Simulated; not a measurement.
Neutral niobium, configuration [Kr] 4d4 5p1 (not the ground configuration). All-electron calculation, Dirac Kohn-Sham, LDA (Slater exchange, Perdew-Wang correlation), spin-unpolarised, spherical densities, finite nucleus; open shells are shared between the two j in proportion to 2j + 1; Fermi nuclear charge, rms radius 4.324 fm. Program: a radial shooting solver on a logarithmic mesh with Libxc functionals.

Normalised radial functions P(r) = r R(r) (large component), r in bohr:

```
   r/bohr * 4p1/2 (the largest magnitude, 0.93, reaches the edge; | marks zero)
 0.005581                             *
 0.008805                             |*
  0.01378                             | *
  0.02174                             |  *
  0.03431                             |    *
  0.05413                             |       *
   0.0854                             |         *
   0.1347                             |   *
   0.2126                     *       |
   0.3354              *              |
   0.5292                            *|
   0.8349                             |                       *
    1.317                             |                          *
    2.062                             |           *
    3.253                             | *
    5.133                             *
    8.098                             *
    12.78                             *
```

4p1/2: eigenvalue -37.304 eV, 2 radial nodes at r = 0.162, 0.535 bohr, <r> = 1.28 bohr, 90 % of the charge inside 1.91 bohr.

Cost: the run behind this took 0.09 s of wall time on one thread (processor not recorded).
